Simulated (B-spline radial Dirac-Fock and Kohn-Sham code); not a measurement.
Calculated with an atomic code on a B-spline grid, using independent-particle radiative and Coulomb Auger rates from relativistic LDA hole-state orbitals, with Dirac-Fock energies. Free neutral atoms.

Question: Order these holes by fluorescence yield, smallest first.
A. Sb L3 (2p3/2)
B. Re M5 (3d5/2)
C. Cf L2 (2p1/2)
D. Ds L2 (2p1/2)
E. Es K (1s)

Answer: B (0.0202), A (0.0762), C (0.508), D (0.588), E (0.981).
